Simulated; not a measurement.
```yaml
crystal:
  periodic: [true, true, true]
  atoms:
    - {symbol: C, position_ang: [-1.729184, 1.013956, 1.197304]}
    - {symbol: C, position_ang: [-0.648918, 1.680181, 0.395428]}
    - {symbol: N, position_ang: [0.087753, 1.177125, -0.479169]}
    - {symbol: In, position_ang: [0.414940, -0.617649, -1.389993]}
    - {symbol: C, position_ang: [2.005609, -1.779459, -0.540979]}
    - {symbol: H, position_ang: [-2.687439, 1.518117, 1.034644]}
    - {symbol: H, position_ang: [-1.826984, -0.039577, 0.926045]}
    - {symbol: H, position_ang: [-1.510471, 1.092193, 2.267371]}
    - {symbol: H, position_ang: [-0.524958, 2.752040, 0.643033]}
    - {symbol: H, position_ang: [-0.425279, -0.833881, -2.873990]}
    - {symbol: H, position_ang: [2.788624, -1.953942, -1.280593]}
    - {symbol: H, position_ang: [1.625921, -2.750060, -0.216166]}
    - {symbol: H, position_ang: [2.430385, -1.259045, 0.317086]}
basis:
  gaussian: {orbitals: def2-mTZVP, nuclear_model: gaussian}
hamiltonian: {xc: {name: revPBE0}}
output: {forces: true}
```

```sh
$ dft run in.yaml --threads 4 --pin off --events-out ev --progress --plain --max-ram 10444MiB
```

Task: How does the program answer? (Best estimate.)

Result: Computed: The program refused the input.
```
Error: YAML parse error: error: line 2 column 3: crystal: missing field `lattice` (a structure is typed as `lattice` and `atoms`, a molecule's as `atoms` in Å alone, or read from a run's directory, `checkpoint`)
 --> <input>:2:3
1 | crystal:
2 |   periodic: [true, true, true]
3 |   atoms:
4 |     - {symbol: C, position_ang: [-1.729184, 1.013956, 1.197304]}
```
